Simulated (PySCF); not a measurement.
Simulated C 1s region for Si(vinyl)2(OEt)2 (`O(CC)[Si](C=C)(C=C)OCC`), binding energy against the vacuum level.

Every computed line was given a Gaussian of 0.6 eV full width at half maximum and an area set by the number of equivalent atoms; the highest printed point is 100. Level of theory: delta-SCF UKS SCAN, pcX-2 on the ionised atom, pcseg-1 elsewhere, spin-free X2C (PySCF).

binding energy (eV), intensity and a bar:
```
    289.0          0 
    289.1          1 
    289.2          2 #
    289.3          6 ##
    289.4         12 ####
    289.5         23 #######
    289.6         37 ###########
    289.7         52 ################
    289.8         65 ####################
    289.9         76 #######################
    290.0         83 #########################
    290.1         90 ###########################
    290.2         96 #############################
    290.3        100 ##############################
    290.4         99 ##############################
    290.5         90 ###########################
    290.6         75 #######################
    290.7         56 #################
    290.8         37 ###########
    290.9         21 ######
    291.0         11 ###
    291.1          5 #
    291.2          2 #
    291.3          2 
    291.4          3 #
    291.5          8 ##
    291.6         15 #####
    291.7         26 ########
    291.8         39 ############
    291.9         50 ###############
    292.0         54 ################
    292.1         51 ###############
    292.2         41 ############
    292.3         28 ########
    292.4         17 #####
    292.5          8 ##
    292.6          4 #
    292.7          1 
    292.8          0 
    292.9          0
```

**Question.** Count the maxima, the lines and the sites behind this envelope.

**Answer.** The curve has 2 maxima (at 290.3 and 292.0 eV). Under it lie 4 lines from 4 inequivalent carbon sites. At this width some lines have no maximum of their own.

**Question.** Decompose the envelope and assign each component. Bonds: Si1–C2, Si1–C7, Si1–O12, Si1–O20, C2–C3, C7–C8, O12–C13, C13–C14, O20–C21, C21–C22. Hydrogens: H4 on C2; H5, H6 on C3; H9 on C7; H10, H11 on C8; H15, H16 on C13; H17, H18, H19 on C14; H23, H24 on C21; H25, H26, H27 on C22.

**Answer.** 
```json
{"position (eV)": "289.84", "relative area": "2", "line": "C 1s", "atoms": "C2/C7", "environment": "carbon bonded to C, Si and H"}
{"position (eV)": "290.26", "relative area": "2", "line": "C 1s", "atoms": "C3/C8", "environment": "carbon bonded to C and 2 H"}
{"position (eV)": "290.53", "relative area": "2", "line": "C 1s", "atoms": "C14/C22", "environment": "carbon bonded to C and 3 H"}
{"position (eV)": "292.01", "relative area": "2", "line": "C 1s", "atoms": "C13/C21", "environment": "carbon bonded to C, O and 2 H"}
```

**Question.** What are the centre and the root-mean-square width of the whole band?

**Answer.** The area-weighted mean of the lines is 290.66 eV. Their own spread about it is 0.82 eV (rms) and each Gaussian has σ = 0.6/2.355 = 0.25 eV; the variances add, which gives 0.86 eV.

The listed C 1s values span 2.17 eV, from C2/C7 (bonded to C, H and Si) to C13/C21 (bonded to O, C and 2 H).

No satellites, vibrations or lifetime broadening are included. Topologically equivalent atoms share the value of their first member; where this conformer doesn't relate them by symmetry, their own values could differ. Isolated species at its PBE0-D3(BJ)/def2-SVP geometry (one conformer only).

On an AMD EPYC 9R45 with 2 threads, on a shared host, this took 73 s wall, 3.4 min CPU and 1.5 GiB of memory at its peak.
